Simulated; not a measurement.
Species: Ta4+. Configuration: [Xe] 4f14 5d0.5 5f0.5 (fractional occupations, a model configuration). Calculated with a radial shooting solver on a logarithmic mesh with Libxc functionals: Dirac Kohn-Sham, BP86, spin-unpolarised, spherical densities, finite nucleus; open shells fill j = l - 1/2 first; Fermi nuclear charge, rms radius 5.3507 fm.

Unscreened Slater integrals over Kohn-Sham orbitals (eV). Large and small components are both included. Empty in this configuration: 5d5/2.

F0(5f5/2,5f5/2): 7.0754
F2(5f5/2,5f5/2): 3.7833
F4(5f5/2,5f5/2): 2.5012
F0(5f5/2,5d3/2): 8.7097
F2(5f5/2,5d3/2): 3.0673
G1(5f5/2,5d3/2): 2.6351
G3(5f5/2,5d3/2): 1.6084
F0(5f5/2,4f7/2): 9.2734
F2(5f5/2,4f7/2): 0.96472
F4(5f5/2,4f7/2): 0.35145
G2(5f5/2,4f7/2): 0.31824
G4(5f5/2,4f7/2): 0.22825
G6(5f5/2,4f7/2): 0.17168
F0(5f5/2,4f5/2): 9.2796
F2(5f5/2,4f5/2): 0.94878
F4(5f5/2,4f5/2): 0.34557
G0(5f5/2,4f5/2): 0.32521
G2(5f5/2,4f5/2): 0.31823
G4(5f5/2,4f5/2): 0.22750
F0(5f5/2,5d5/2): 8.6864
F2(5f5/2,5d5/2): 3.1331
F4(5f5/2,5d5/2): 1.7330
G1(5f5/2,5d5/2): 2.7659
G3(5f5/2,5d5/2): 1.6863
G5(5f5/2,5d5/2): 1.1894
F0(5d3/2,5d3/2): 14.599
F2(5d3/2,5d3/2): 7.7435
F0(5d3/2,4f7/2): 18.517
F2(5d3/2,4f7/2): 4.6825
G3(5d3/2,4f7/2): 1.6908
G5(5d3/2,4f7/2): 1.3091
F0(5d3/2,4f5/2): 18.549
F2(5d3/2,4f5/2): 4.6154
G1(5d3/2,4f5/2): 1.9053
G3(5d3/2,4f5/2): 1.6397
F0(5d3/2,5d5/2): 14.441
F2(5d3/2,5d5/2): 7.6594
G2(5d3/2,5d5/2): 7.6532
G4(5d3/2,5d5/2): 5.1078
F0(4f7/2,4f7/2): 39.415
F2(4f7/2,4f7/2): 18.888
F4(4f7/2,4f7/2): 11.881
F6(4f7/2,4f7/2): 8.5557
F0(4f7/2,4f5/2): 39.716
F2(4f7/2,4f5/2): 19.039
F4(4f7/2,4f5/2): 11.977
G2(4f7/2,4f5/2): 18.970
G4(4f7/2,4f5/2): 11.936
G6(4f7/2,4f5/2): 8.5965
F0(4f7/2,5d5/2): 18.158
F2(4f7/2,5d5/2): 4.4883
F4(4f7/2,5d5/2): 2.1650
G1(4f7/2,5d5/2): 1.8418
G3(4f7/2,5d5/2): 1.5894
G5(4f7/2,5d5/2): 1.2347
F0(4f5/2,4f5/2): 40.024
F2(4f5/2,4f5/2): 19.196
F4(4f5/2,4f5/2): 12.078
F0(4f5/2,5d5/2): 18.189
F2(4f5/2,5d5/2): 4.4231
F4(4f5/2,5d5/2): 2.1190
G1(4f5/2,5d5/2): 1.7658
G3(4f5/2,5d5/2): 1.5379
G5(4f5/2,5d5/2): 1.1977
F0(5d5/2,5d5/2): 14.289
F2(5d5/2,5d5/2): 7.5854
F4(5d5/2,5d5/2): 5.0629

Time and hardware: the calculation behind this took 0.23 s of wall time on one thread (processor not recorded).
